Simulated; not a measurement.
Values are calculated unless marked as measured or tabulated.
Problem. These are the eigenvalues of the occupied orbitals of an atom or ion with whole-number occupations (Ry). Code: a radial shooting solver on a logarithmic mesh with Libxc functionals. Model: Dirac Kohn-Sham, PBE, spin-unpolarised, spherical densities, finite nucleus; Fermi nuclear charge, rms radius of each element as measured or else 0.836 A^(1/3) + 0.57 fm.

| orbital | eigenvalue |
|---|---|
| 1s1/2 | -10185.95 |
| 2s1/2 | -1957.440 |
| 2p1/2 | -1895.195 |
| 2p3/2 | -1487.354 |
| 3s1/2 | -505.3679 |
| 3p1/2 | -476.2728 |
| 3p3/2 | -380.5081 |
| 3d3/2 | -334.5499 |
| 3d5/2 | -316.0048 |
| 4s1/2 | -133.9959 |
| 4p1/2 | -120.4501 |
| 4p3/2 | -94.57449 |
| 4d3/2 | -73.12312 |
| 4d5/2 | -68.50274 |
| 4f5/2 | -40.23840 |
| 4f7/2 | -38.96345 |
| 5s1/2 | -30.58306 |
| 5p1/2 | -25.01330 |
| 5p3/2 | -18.37761 |
| 5d3/2 | -10.20882 |
| 5d5/2 | -9.22469 |
| 6s1/2 | -4.23253 |
| 6p1/2 | -2.58872 |
| 6p3/2 | -1.58034 |
| 5f5/2 | -0.39913 |
| 7s1/2 | -0.29528 |
| 5f7/2 | -0.26823 |

Which element is it, and in what charge state? The configuration may be excited. Open shells, if any, are shared by 2j + 1.

Solution. Z = 99, einsteinium, charge 0: Es in [Rn] 5f11 7s2. The list shows which subshells hold electrons but not how many an open one holds; the 1s level, -5093 hartree, gives Z - s = 100.9 by -(Z - s)^2/2, which with screening and relativity narrows Z to a few neighbours, and the depths of the outer levels then fix element, charge and occupations together.

Run time: the calculation behind this needed 0.21 s (wall time) on one thread of Arm Neoverse V2. The host was shared, so the time is rough.
